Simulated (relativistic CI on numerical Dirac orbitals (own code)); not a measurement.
# Hs⁶⁵⁺: q coefficients and field-shift factors

Method of calculation: Dirac-Coulomb-Breit CI, separate exchange-only KLI orbitals for each configuration, derivatives by finite differences, unscaled Slater integrals, QED left out (own radial code, finite nucleus).

Configurations in the expansion (outside the closed core [Ar] 3d10): 4s²4p⁶4d⁷, 4s²4p⁶4d⁶4f, 4s²4p⁵4d⁸, 4s²4p⁴4d⁹, 4s4p⁶4d⁸, 4p⁶4d⁹, 4s²4p⁶4d⁶5s, 4s4p⁵4d⁹. Levels of other configurations are missing.

With x = (α/α₀)² − 1 an excitation energy changes as ω = ω₀ + qx; K = 2q/ω₀ is the relative enhancement. Terms are leading LS components, so labels can repeat. The field-shift factor is F = δν/δ⟨r²⟩ for the transition from the lowest level.

Lowest level 4s²4p⁶4d⁷ ⁴F9/2.

```csv
Level,ω₀ (cm⁻¹),q (cm⁻¹),K,F (GHz/fm²)
4s²4p⁶4d⁷ ²P3/2,65575,5966,0.182,-5.07
4s²4p⁶4d⁷ ²D5/2,110761,10010,0.181,3.05
4s²4p⁶4d⁷ ⁴F7/2,1009405,1.082e+06,2.14,235
4s²4p⁶4d⁷ ⁴F9/2,1046471,1.076e+06,2.06,236
4s²4p⁶4d⁷ ⁴P3/2,1061497,1.085e+06,2.04,236
4s²4p⁶4d⁷ ⁴P5/2,1076836,1.087e+06,2.02,236
4s²4p⁶4d⁷ ²P1/2,1079624,1.085e+06,2.01,229
4s²4p⁶4d⁷ ²H11/2,1096677,1.074e+06,1.96,241
4s²4p⁶4d⁷ ²F7/2,1134801,1.083e+06,1.91,238
4s²4p⁶4d⁷ ²F5/2,1148972,1.08e+06,1.88,238
4s²4p⁶4d⁷ ²D3/2,1251234,1.087e+06,1.74,243
4s²4p⁶4d⁷ ⁴F5/2,2056486,2.162e+06,2.1,469
4s²4p⁶4d⁷ ⁴P3/2,2080084,2.167e+06,2.08,466
4s²4p⁶4d⁷ ⁴P1/2,2111669,2.167e+06,2.05,462
4s²4p⁶4d⁷ ²H9/2,2111946,2.157e+06,2.04,475
4s²4p⁶4d⁷ ²G7/2,2121565,2.157e+06,2.03,470
4s²4p⁶4d⁷ ²D5/2,2256132,2.168e+06,1.92,474
4s²4p⁶4d⁶4f ⁴G°9/2,2828649,31070,0.022,373
4s²4p⁶4d⁶4f ⁴H°11/2,2868477,34670,0.0242,376
4s²4p⁶4d⁶4f ⁴F°7/2,2868579,40760,0.0284,376
4s²4p⁶4d⁶4f ⁴D°5/2,2889812,37820,0.0262,377
4s²4p⁶4d⁶4f ⁴D°3/2,2896652,35190,0.0243,377
4s²4p⁶4d⁶4f ⁴D°1/2,2897942,38840,0.0268,377
```

At this charge energies of transitions that change n are usually good to better than 1 %, and those within a shell (Δn = 0) to a few per cent.
